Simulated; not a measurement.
Geometry optimisation, DFT PBE-D3(BJ), scalar-relativistic, plane waves, PAW.

Input:

```yaml
accuracy: low
crystal:
  lattice:
    - [6.31803, 0.0, 0.0]
    - [0.0, 6.31803, 0.0]
    - [0.0, 0.0, 6.31803]
  atoms:
    - { symbol: O, position: [0.6497055, 0.9820789, 1.0545407] }
    - { symbol: H, position: [0.6137174, 1.104395, 0.9694227] }
    - { symbol: H, position: [0.6685162, 0.869735, 0.9519423] }
    - { symbol: O, position: [0.6225802, 0.8246415, 0.5983918] }
    - { symbol: H, position: [0.6568849, 0.9433949, 0.5077153] }
    - { symbol: H, position: [0.4697392, 0.8153085, 0.5910465] }
    - { symbol: O, position: [0.6613943, 0.4087871, 0.3214266] }
    - { symbol: H, position: [0.6126575, 0.4844366, 0.1973166] }
    - { symbol: H, position: [0.8017984, 0.3608189, 0.2828627] }
    - { symbol: O, position: [0.1338825, 0.3689714, 0.46038] }
    - { symbol: H, position: [0.2777406, 0.4154229, 0.4858462] }
    - { symbol: H, position: [0.0877858, 0.4543888, 0.3417191] }
    - { symbol: S, position: [0.1234748, 0.1739832, 0.9427419] }
    - { symbol: O, position: [0.0904003, 0.0341119, 1.1270574] }
    - { symbol: O, position: [0.3310778, 0.2763713, 0.910372] }
basis:
  ecutwfc: 420.0
kpoints:
  mp_grid: { grid: [1, 1, 1] }
hamiltonian:
  xc: pbe
  dispersion: d3bj
scf:
  occupations: { method: fermi_dirac, width: 0.02 }
  lower_state_search: "off"
relax:
  f_tol: 0.3
  max_steps: 15
  adjacent_minimum: "off"
output:
  write_density: true
  write_potential: true
  elf: true
  volumetric_format: npy
```

Launched with:

```bash
$ dft run input.yaml --threads 1 --pin off --max-ram 3072MiB --backend cpu --events-out ev --progress --plain --runs-dir out
```

Question: Where does it end, and by what steps?

Answer: The run ended unconverged. Limits of this set-up: coarse k mesh, low accuracy level. After 14 steps the energy has fallen by 1.516 eV; H6 moved furthest, 1.58 Å.

```tsv
step	energy less start (eV)	largest force component (eV/Å)	accepted
0	0.0000	1.253	yes
1	-0.2580	1.154	yes
2	-0.4362	1.020	yes
3	-0.5610	0.926	yes
4	-0.6721	0.759	yes
5	-0.7876	1.139	yes
6	-0.9473	0.850	yes
7	-1.0300	0.795	yes
8	-1.0686	1.331	yes
9	-1.1780	0.611	yes
10	-1.2656	0.438	yes
11	-1.3349	0.473	yes
12	-1.4071	0.569	yes
13	-1.4673	0.561	yes
14	-1.5159	0.565	yes
```

```xyz
15
Lattice="6.3180 0.0000 0.0000 0.0000 6.3180 0.0000 0.0000 0.0000 6.3180" Properties=species:S:1:pos:R:3
O 4.099 6.383 6.210
H 3.161 6.663 6.162
H 4.294 6.019 5.316
O 4.694 5.169 3.679
H 5.308 5.570 3.024
H 4.264 4.443 3.170
O 3.673 2.998 1.720
H 3.625 3.550 0.907
H 3.978 2.120 1.405
O 1.104 2.644 2.802
H 2.020 2.823 2.458
H 0.643 3.502 2.689
S 0.297 0.969 7.340
O 0.354 -0.210 8.217
O 1.457 1.166 6.457
```

The run took 25 s on 1 thread of Arm Neoverse V1 (shared host), peak memory 0.34 GiB.
